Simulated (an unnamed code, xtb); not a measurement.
# CH2AlKSi: 3 structures ranked

3 gas-phase structures of CH2AlKSi, found in a search over its isomers (lower ones may exist). Each was relaxed with GFN2-xTB:

A. a singlet given by its coordinates
B. a singlet given by its coordinates
C. `[K][Al]1[CH2][Si]1`, a singlet

B (Å):

```xyz
6

C    -0.2790   -0.2355   -0.9178
Al   -0.2853   -2.1360   -0.9151
K     1.5534   -2.1526    1.7674
Si    0.6625    0.4916    0.4405
H    -0.7608    0.4576   -1.6213
H     0.6209    2.0019    0.3664
```

Close contacts (Å): C1–Al2 1.90, C1–Si4 1.81, Al2–K3 3.25, K3–Si4 3.09, C1–H5 1.10, Si4–H6 1.51.

A (Å):

```xyz
6

C     0.8699    0.1387    0.8266
Al   -0.9762   -0.2477    0.4102
K     1.2152    1.8422   -1.0862
Si    1.3249   -1.1699   -0.2697
H    -1.7512    0.4726   -0.8512
H    -2.2334   -0.8828    1.1433
```

Close contacts (Å): C1–Al2 1.93, C1–K3 2.58, C1–Si4 1.77, Al2–K3 3.38, Al2–Si4 2.57, K3–Si4 3.12, Al2–H5 1.65, Al2–H6 1.59.

Q: Make a reasoned guess at their ranking by r2SCAN-D4/def2-SVP//GFN2-xTB single-point energy.

A: Calculated order at r2SCAN-D4/def2-SVP//GFN2-xTB: B (0.0), A (43.8), C (119.7) kJ/mol.

Energies above the lowest of each column, in kJ/mol:

```json
{"structure": "B", "GFN2-xTB": "144.4", "HF/STO-3G": "0.0", "r2SCAN-D4/def2-SVP//GFN2-xTB": "0.0"}
{"structure": "A", "GFN2-xTB": "0.0", "HF/STO-3G": "13.8", "r2SCAN-D4/def2-SVP//GFN2-xTB": "43.8"}
{"structure": "C", "GFN2-xTB": "142.5", "HF/STO-3G": "17.4", "r2SCAN-D4/def2-SVP//GFN2-xTB": "119.7"}
```

r2SCAN-D4/def2-SVP//GFN2-xTB puts B lowest; GFN2-xTB picks A. Some further structures that were screened fall inside this span and aren't listed. No reliable frequencies are at hand for these structures.

Programs: unnamed code, xtb 6.7.1.

Wall time of the runs with 6 atoms in the input: unnamed code (9 runs), 0.12 to 35 s each. They ran on 2 threads of Intel Xeon Platinum 8581C (Emerald Rapids). The hosts were shared, and the unnamed code was a development build.
